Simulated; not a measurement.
Reactions of C₃H₇ClOSi (`CC(C)O[Si]Cl`).

Computed with an electronic-structure code on PBE0-D4/def2-TZVP structures; ΔE is electronic, products minus reactants. CCSD(T)/CBS adds triple-zeta CCSD(T) − MP2 to the extrapolated MP2 energy (def2 sets, frozen cores). This one scheme is used for every species. Functionals use def2-TZVPP. B3LYP here is the variant with VWN-RPA as its local correlation; programs differ in this. Elements past krypton have def2 core potentials. For Ge, In outer-core shells are correlated without core-valence functions, which leaves a few kJ/mol of doubt a bond. Scalar relativity is left out up to krypton. Each species was taken in one conformer, which may not be the lowest.

| reaction | MP2/CBS(def2) (kJ/mol) | HF/CBS(def2) (kJ/mol) | PBE0-D4 (kJ/mol) | B3LYP-D4 (kJ/mol) |
| --- | --- | --- | --- | --- |
| `CC(C)O[Si]Cl` + `C[O][Ge]([F])([SH])[Cl]` → `CC(C)O[Si]F` + `C[O][Ge]([SH])([Cl])[Cl]` | -49 | -47 | -45 | -46 |
| `CC(C)O[Si]Cl` + `[SiH3][N]([SiH3])[InH2]` → `[SiH3]N([SiH3])[Si]Cl` + `CC(C)[O][InH2]` | 46 | 54 | 40 | 42 |
| `CC(C)O[Si]Cl` + `CC(C)[O][Zn][Cl]` → `Cl[Si]Cl` + `CC(C)[O][Zn][O]C(C)C` | 125 | 155 | 120 | 123 |
| `CC(C)O[Si]Cl` + `CO[Si]O` → `CO[Si]Cl` + `CC(C)O[Si]O` | 1 | 0 | 1 | 1 |
| `CC(C)O[Si]Cl` + `O[Si]O` → `CC(C)O[Si]O` + `O[Si]Cl` | 7 | 3 | 5 | 7 |
| `CC(C)O[Si]Cl` + `OCC(F)[SiH3]` → `CC(C)O[Si]O` + `FC([SiH3])CCl` | -19 | -15 | -8 | -9 |
| `CC(C)O[Si]Cl` + H₂ → `CC(C)O[SiH]` + HCl | 155 | 125 | 144 | 148 |
| `CC(C)O[Si]Cl` + `C#C[SiH](F)F` → `CC(C)O[SiH]` + `C#C[Si](F)(F)Cl` | 66 | 61 | 63 | 67 |
| `CC(C)O[Si]Cl` + `CN[SiH2]Cl` → `CC(C)N(C)[SiH2]Cl` + `O[Si]Cl` | -13 | 13 | -7 | -1 |
| `CC(C)O[Si]Cl` + H₂O → `CC(C)O[Si]O` + HCl | 7 | -7 | 7 | 4 |

(1) Give the CCSD(T)/CBS values in the same order. (Estimate.)

Largest T1 diagnostic: 0.016, for `CC(C)[O][InH2]`.

Answers

(1) Computed: -48, 44, 125, 1, 6, -16, 142, 62, -8, 3 kJ/mol.

Wall times of runs on species here (2 to 23 atoms): PBE0-D4/def2-TZVPP single point (25 runs), 0.05 to 15 s each on 2 to 4 threads, plus one NVIDIA H100 GPU for 5 of the runs; PBE0-D4/def2-TZVP vibrational analysis (18 runs), 0.15 s to 5.4 min each on 2 to 4 threads, plus one NVIDIA H100 GPU for 2 of the runs. They ran on various AMD EPYC, Arm Neoverse and Intel Xeon processors (where recorded). Some hosts and some GPUs were shared with other jobs. The program was a development build.
